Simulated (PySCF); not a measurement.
Al2(mu-H)2(Cl)4 (Al2Cl4H2), SMILES [Cl][AlH][Cl].[Cl][AlH][Cl] (of the two monomers; the molecule is their bridged dimer), neutral, multiplicity 1. Atoms are numbered in the order given.

```xyz
8

Al     0.0000     0.0000     1.2821
Al     0.0000     0.0000    -1.2821
H     -1.1563     0.0000     0.0000
Cl     0.0000     1.8493     2.2559
Cl     0.0000    -1.8493     2.2559
H      1.1563     0.0000     0.0000
Cl     0.0000     1.8493    -2.2559
Cl     0.0000    -1.8493    -2.2559
```

Coordinates come from a B3LYP-D3(BJ)/def2-SVP optimisation. The isomer is the one that the SMILES or the coordinates give; other isomers of the formula were not compared.

Two levels are set side by side: PBE/pcSseg-1 (PySCF) and PBE0/pcSseg-1 (PySCF). GIAO shifts against HCl (³⁵Cl), TMS (¹H) at the same level; non-relativistic, no solvent, atoms listed together averaged. Without spin–orbit terms, shifts of atoms bonded to Cl or Br come out too high at both levels. Differences are taken from unrounded values.

| quantity | PBE0 |
|---|---|
| δ(¹H) of H3, H6 (ppm) | 4.74 |
| δ(³⁵Cl) of Cl4, Cl5, Cl7, Cl8 (ppm) | -36.9 |

Task: What does PBE give, and how far is it from PBE0? (The exact figures need the calculation; the answer reports its results.)

Result: 
```csv
quantity,PBE,PBE minus PBE0
"δ(¹H) of H3, H6 (ppm)",5.30,0.56
"δ(³⁵Cl) of Cl4, Cl5, Cl7, Cl8 (ppm)",-16.9,20.1
```

Rough cost on one machine, each run with all the roots and properties that it gave: PBE0 against PBE within a factor of 2.
